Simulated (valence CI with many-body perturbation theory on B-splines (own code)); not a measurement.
The numbers below are computed, except where a source is named.
**Basis-set convergence for Ac LXVIII**

Level of theory: configuration interaction combined with many-body perturbation theory (CI+MBPT): four valence electrons over a frozen Dirac-Fock core [Ar], a basis of 7 s, 7 p, 8 d, 6 f, 4 g, 1 h functions for each j, with the one-electron correlation potential Σ1 (screened to all orders), the two-electron term Σ2, the three-electron term Σ3, Breit, model QED; selected single and double excitations, second order for the rest, scaled by the run's own slope (own B-spline code, finite nucleus).

No measured spectrum was set against this ion. As an estimate, large intervals hold to a few tenths of a per cent, small ones and those within an open d or f shell to about a per cent. The list stops below the first excitations out of the core. Only levels of the ground parity were solved; by the run's estimate the other parity begins above the list, which can be wrong where configurations are misplaced.

The reference run has the lowest level (3d3/2^4) J=0 and an ionisation energy of 7950.91 eV. Its largest variational space holds 14735 state functions.

Levels are named by their leading jj configuration (3d3/2^4 stands for four electrons in 3d with j = 3/2), which in mixed levels can hold well under half, so a name can repeat and another be missing.

Changed runs:
A. basis 6 s, 6 p, 5 d, 5 f, 1 g
B. basis 5 s, 5 p, 4 d, 4 f

Excitation energies of the reference run in cm⁻¹, and shifts in cm⁻¹:

```
                 Level  Reference      A      B
   (3d3/2^3 3d5/2) J=1    1313790   -245   -414
   (3d3/2^3 3d5/2) J=4    1425420    +37   +331
   (3d3/2^3 3d5/2) J=2    1476050    -20   +475
   (3d3/2^3 3d5/2) J=3    1506220   +7.4   +540
Ionisation energy (eV)    7950.91  -0.08  -0.13
```

Timing: 3 timed runs behind this took 14 to 22 s of wall time each, on one thread of Arm Neoverse V1. The hosts were shared with other jobs.
